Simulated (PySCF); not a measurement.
**Hf(C5H4NH2)Cl3: computed shieldings and shifts**

Hf(C5H4NH2)Cl3, C5H6Cl3HfN, point group C1.

Geometry (Å), atoms numbered from 1 in this order:
```xyz
16

Hf    0.5064    0.0323   -1.4126
C    -0.8631   -0.0418    0.6981
N    -2.2149   -0.0961    0.4925
C     0.0276   -1.1514    0.7050
C     1.3580   -0.6534    0.8078
C     1.2989    0.7522    0.8165
C    -0.0687    1.1384    0.7187
H    -2.7656    0.7335    0.6566
H    -2.6890   -0.9793    0.6107
H    -0.2633   -2.1995    0.6627
H     2.2632   -1.2583    0.8385
H     2.1504    1.4303    0.8562
H    -0.4475    2.1586    0.6888
Cl    2.7199    0.0354   -2.2308
Cl   -0.5281    1.9086   -2.4156
Cl   -0.5186   -1.8433   -2.4268
```

GIAO calculations in PySCF 2.14 on the PBE0-D3(BJ)/def2-SVP structure: isolated species, scalar relativity only through the core potential, equivalent atoms averaged; basis pcSseg-1 (def2-TZVP on Hf).

(1) Give the isotropic shieldings (ppm) with B3LYP, PBE0.

(2) And the chemical shifts, against references computed in the same way?

(3) Which part of the shielding of Cl14/Cl15/Cl16 depends on the functional?

Results:

(1) 
```csv
atoms,environment,B3LYP,PBE0
Cl14/Cl15/Cl16,chlorine bonded to Hf,575,600
N3,"nitrogen bonded to C, 2 H",191.6,196.0
C2,"carbon bonded to 2 C, Hf, N",35.1,41.9
C5/C6,"carbon bonded to 2 C, Hf, H",63.8,69.8
C4/C7,"carbon bonded to 2 C, Hf, H",78.7,84.8
H11/H12,"hydrogen on a carbon bonded to 2 C, Hf",25.36,25.13
H10/H13,"hydrogen on a carbon bonded to 2 C, Hf",25.79,25.57
H8/H9,hydrogen on a nitrogen bonded to C,27.92,27.75
HOMO–LUMO gap (eV),–,4.80,5.20
```

(2) 
```csv
atoms,"nucleus, reference",B3LYP,PBE0
Cl14/Cl15/Cl16,"35Cl, HCl",355,344
N3,"15N, NH3",72.0,69.6
C2,"13C, TMS",144.1,142.5
C5/C6,"13C, TMS",115.4,114.6
C4/C7,"13C, TMS",100.5,99.6
H11/H12,"1H, TMS",6.03,6.13
H10/H13,"1H, TMS",5.59,5.70
H8/H9,"1H, TMS",3.46,3.52
```

(3) Diamagnetic: B3LYP 1150, PBE0 1149 ppm; paramagnetic: B3LYP -575, PBE0 -550 ppm. The diamagnetic part, set mainly by inner electrons, hardly moves; the paramagnetic part goes with low-lying magnetically allowed excitations and carries the spread.

Hf is described by an effective core potential, so it has no shielding of its own here; spin–orbit effects on the atoms bonded to it, which can be large, are absent, and the values of these neighbours are rough. The averaged Cl atoms aren't alike in the static structure (σ from 513 to 608 ppm); the average presumes fast exchange among these sites. Experimental scales use liquid or dissolved standards, which lie at an offset from isolated NH3 (liquid NH3: subtract about 20 ppm).

Wall-clock times with 16 atoms in the input: B3LYP/pcSseg-1 Hf:def2-TZVP NMR shielding, 65 s; PBE0/pcSseg-1 Hf:def2-TZVP NMR shielding, 82 s. They ran on one thread of Arm Neoverse V1. The times give a sense of scale, and aren't a controlled comparison. The hosts were shared, so the times are rough.
